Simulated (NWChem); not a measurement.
```json
[
 {"": "A", "SMILES": "[SiH3][Zn][SeH]", "formula": "ZnSiH4Se", "geometry optimised at": "B3LYP/6-31G* (spherical d)"},
 {"": "B", "SMILES": "[Cu](<-[NH3])[SH]", "formula": "CuNH4S", "geometry optimised at": "PBE0/def2-SVP"},
 {"": "C", "SMILES": "OBI", "formula": "BH2OI", "geometry optimised at": "PBE0/def2-SVP"},
 {"": "D", "SMILES": "[Br][Sr][Br]", "formula": "SrBr2", "geometry optimised at": "PBE-D3(BJ)/def2-SVP"}
]
```

### Question
Rank by dipole moment, lowest first, as NWChem gives it at PBE/def2-SVP; def2 core potentials past Kr. Flexible species stand in one conformer each, which need not be the lowest.

### Answer
A (0.98 D), C (1.44 D), D (3.71 D), B (8.20 D)
